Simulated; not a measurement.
Reactions of CH$_{5}$ISi, SMILES `[SiH3]CI`.

Gas-phase electronic energies from the program, PBE0-D4/def2-TZVP geometries. CCSD(T)/CBS adds triple-zeta CCSD(T) − MP2 to the extrapolated MP2 energy (def2 sets, frozen cores). This one scheme is used for every species, atoms too. Open shells (•) are unrestricted, without spin–orbit coupling. Spin–orbit coupling would lower the free atoms: a little for C, Si; strongly for I. Elements past krypton have def2 core potentials. For I outer-core shells are correlated without core-valence functions, so the limit isn't a true one: a few kJ/mol of doubt a bond, and 10 to 20 or more in all where bonds break to atoms. Each species was taken in one conformer, which may not be the lowest.

```
                                           reaction  CCSD/CBS(def2) (kJ/mol)  CCSD(T)/CBS(def2) (kJ/mol)
    `[SiH3]CI` + `NC(=O)S` → `O=C(S)N[SiH3]` + `CI`                      -57                         -56
      `[SiH3]CI` + `C=CSC` → `C=C([SiH3])SC` + `CI`                       -2                          -4
           `[SiH3]CI` + `O=CO` → `O=COC[SiH3]` + HI                       59                          60
                   `[SiH3]CI` → `[CH2][SiH3]`• + I•                      259                         276
                 `[SiH3]CI` → `[CH2]I`• + `[SiH3]`•                      374                         382
         `[SiH3]CI` → `[CH2]` (triplet) + `[SiH3]I`                      334                         348
`[SiH3]CI` + `C=C(F)CCl` → `C=C(F)C[SiH3]` + `ClCI`                       12                          12
  `[SiH3]CI` + `O[SiH2]S` → `[SiH3]O[SiH2]S` + `CI`                     -108                        -104
                       `[SiH3]CI` → `CI` + `[SiH2]`                      229                         235
                  `[SiH3]CI` → C• + 5 H• + I• + Si•                     2423                        2454
```

Largest T1 diagnostic: 0.016, for `O=CO`.

Wall times of runs on species here (2 to 13 atoms): PBE0-D4/def2-TZVP relaxation (20 runs), 1.3 s to 2.5 min each; PBE0-D4/def2-TZVP vibrational analysis (16 runs), 0.9 s to 6.2 min each. They ran on 2 to 4 threads of various AMD EPYC, Arm Neoverse and Intel Xeon processors (where recorded). Some hosts were shared, so the times are rough. The program was a development build.
